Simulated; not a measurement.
Reactions of CH$_{9}$F$_{2}$N$_{3}$O$_{2}$Si$_{2}$, SMILES `CN([Si](N)(O)O)[Si](N)(F)F`.

Isolated molecules relaxed with PBE0-D4/def2-TZVP; ΔE leaves out vibrations. CCSD(T)/CBS adds triple-zeta CCSD(T) − MP2 to the extrapolated MP2 energy (def2 sets, frozen cores). This one scheme is used for every species, atoms too. DFT in def2-TZVPP. B3LYP here is the variant with VWN-RPA as its local correlation; programs differ in this. No spin–orbit coupling; open shells (•) take unrestricted orbitals. Spin–orbit coupling would lower the free atoms: a little for C, F, O, Si. Elements past krypton have def2 core potentials. Bonds to Te are less sure, by a few kJ/mol each and by 10 to 20 or more in all where they break to atoms, as the def2 sets lack core-valence functions. One conformer a species, not always the lowest.

```json
{"reaction": "`CN([Si](N)(O)O)[Si](N)(F)F` + NH₃ → `N[Si](N)(O)O` + `CN[Si](N)(F)F`", "B3LYP-D4 (eV)": "0.00", "r2SCAN-D4 (eV)": "0.00", "PBE0-D4 (eV)": "0.00", "ωB97X-V (eV)": "-0.01", "CCSD(T)/CBS(def2) (eV)": "-0.01"}
{"reaction": "`CN([Si](N)(O)O)[Si](N)(F)F` → C• + 2 F• + 9 H• + 3 N• + 2 O• + 2 Si•", "B3LYP-D4 (eV)": "79.83", "r2SCAN-D4 (eV)": "79.76", "PBE0-D4 (eV)": "79.39", "ωB97X-V (eV)": "80.26", "CCSD(T)/CBS(def2) (eV)": "80.27"}
{"reaction": "`CN([Si](N)(O)O)[Si](N)(F)F` + H₂O → `N[Si](O)(O)O` + `CN[Si](N)(F)F`", "B3LYP-D4 (eV)": "-0.50", "r2SCAN-D4 (eV)": "-0.53", "PBE0-D4 (eV)": "-0.48", "ωB97X-V (eV)": "-0.52", "CCSD(T)/CBS(def2) (eV)": "-0.49"}
{"reaction": "`CN([Si](N)(O)O)[Si](N)(F)F` + H–F → `N[Si](O)(O)F` + `CN[Si](N)(F)F`", "B3LYP-D4 (eV)": "-0.98", "r2SCAN-D4 (eV)": "-1.02", "PBE0-D4 (eV)": "-0.93", "ωB97X-V (eV)": "-0.99", "CCSD(T)/CBS(def2) (eV)": "-0.96"}
{"reaction": "`CN([Si](N)(O)O)[Si](N)(F)F` + H₂ → `N[SiH](O)O` + `CN[Si](N)(F)F`", "B3LYP-D4 (eV)": "0.55", "r2SCAN-D4 (eV)": "0.59", "PBE0-D4 (eV)": "0.52", "ωB97X-V (eV)": "0.53", "CCSD(T)/CBS(def2) (eV)": "0.54"}
{"reaction": "`CN([Si](N)(O)O)[Si](N)(F)F` + CH₃OH → `CO[Si](N)(O)O` + `CN[Si](N)(F)F`", "B3LYP-D4 (eV)": "-0.53", "r2SCAN-D4 (eV)": "-0.52", "PBE0-D4 (eV)": "-0.48", "ωB97X-V (eV)": "-0.52", "CCSD(T)/CBS(def2) (eV)": "-0.52"}
{"reaction": "`CN([Si](N)(O)O)[Si](N)(F)F` + H₂Te → `N[Si](O)(O)[TeH]` + `CN[Si](N)(F)F`", "B3LYP-D4 (eV)": "0.08", "r2SCAN-D4 (eV)": "0.05", "PBE0-D4 (eV)": "-0.01", "ωB97X-V (eV)": "0.09", "CCSD(T)/CBS(def2) (eV)": "0.03"}
```

Largest T1 diagnostic: 0.012, for Si•.

Wall-clock times of runs on species here (2 to 19 atoms): PBE0-D4/def2-TZVPP single point (14 runs), 0.05 to 5.5 s each on 2 to 4 threads, plus one NVIDIA H100 GPU for 2 of the runs; r2SCAN-D4/def2-TZVPP single point (14 runs), 0.2 to 7 s each on 2 to 4 threads, plus one NVIDIA H100 GPU for 2 of the runs; CCSD(T)/def2-TZVPP single point (14 runs), 0.1 s to 7.1 min each on 2 to 4 threads, plus one NVIDIA H100 GPU for 3 of the runs; PBE0-D4/def2-TZVP vibrational analysis (11 runs), 0.15 s to 3.4 min each on 2 to 4 threads. They ran on various AMD EPYC, Arm Neoverse and Intel Xeon processors (where recorded). Some hosts and some GPUs were shared, so the times are rough. The program was a development build.
